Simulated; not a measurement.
TiHMe3 (C3H10Ti). Charge 0, multiplicity 1. Geometry PBE0-D4/def2-SVP, basis def2-TZVP.

| run | HOMO (eV) | LUMO (eV) |
| --- | --- | --- |
| A | -10.22 | 0.81 |
| B | -6.63 | -2.60 |
| C | -9.00 | -0.15 |
| D | -11.05 | 2.12 |
| E | -7.71 | -1.52 |
| F | -6.34 | -2.85 |

Q: The runs used BHLYP, HF, PBE, PBE0, r2SCAN, ωB97X-V. Estimate which is which.

A: A ωB97X-V (range-separated); B r2SCAN (0 % exact exchange); C BHLYP (50 % exact exchange); D HF (100 % exact exchange); E PBE0 (25 % exact exchange); F PBE (0 % exact exchange). Exact exchange lowers occupied and raises empty levels; among semilocal functionals meta-GGAs tend to open the gap a little, and such runs are hard to tell apart. The gap grows from 3.49 eV (PBE) to 13.17 eV (HF).

Cost: 6 timed runs behind this (inputs of 14 atoms) needed 1.4 to 9 s of wall time each (median 2.9 s), on 4 threads of Arm Neoverse V1. The hosts were shared, so the times are rough. The program was a development build.
